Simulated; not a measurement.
Values are calculated unless marked as measured or tabulated.
Problem. Species: the mendelevium ion Md2+. Configuration: [Rn] 5f13. Code: a radial shooting solver on a logarithmic mesh with Libxc functionals. Model: Dirac Kohn-Sham, PBE, spin-unpolarised, spherical densities, point nucleus; open shells fill j = l - 1/2 first.

Spin-orbit splittings of the eigenvalues, e(l+1/2) - e(l-1/2), with zeta = 2 splitting/(2l+1) and mean radii in bohr:

shell  occ.  splitting (eV)  zeta (eV)  <r> j=l-1/2  <r> j=l+1/2
2p        6            6170       4113      0.03875      0.05031
3p        6            1457      971.0       0.1188       0.1395
3d       10               ?          ?       0.1196       0.1255
4p        6           397.2      264.8       0.2712       0.3103
4d       10           69.92      27.97       0.3037       0.3148
4f       14           19.54      5.582       0.2971       0.3024
5p        6           103.7      69.10       0.5725       0.6548
5d       10           15.22      6.089       0.7144       0.7424
5f       13           2.147     0.6134        1.061        1.103
6p        6           15.66      10.44        1.372        1.655

Estimate the 3d splitting.

Solution. 276.9 eV (zeta = 110.8 eV).

Timing: the calculation behind this took 0.23 s of wall time on one thread (processor not recorded).
